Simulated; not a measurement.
The numbers below are computed, except where a source is named.
Ac44+, configuration [Kr] 4d8.5 5d0.5 (fractional occupations, a model configuration). Code: a radial shooting solver on a logarithmic mesh with Libxc functionals. Model: Dirac Kohn-Sham, PBE, spin-unpolarised, spherical densities, finite nucleus; open shells are shared between the two j in proportion to 2j + 1; Fermi nuclear charge, rms radius 5.6697 fm.

X-ray form factor f0, the Fourier transform of the density (f0(0) = 45):

sin(theta)/lambda (1/angstrom),f0 (electrons)
0.05,44.950
0.1,44.799
0.15,44.550
0.2,44.206
0.25,43.770
0.3,43.249
0.4,41.970
0.5,40.425
0.6,38.676
0.8,34.813
1,30.848
1.25,26.273
1.5,22.467
2,17.316

Time and hardware: the calculation behind this took 0.1 s (wall time) on one thread (processor not recorded).
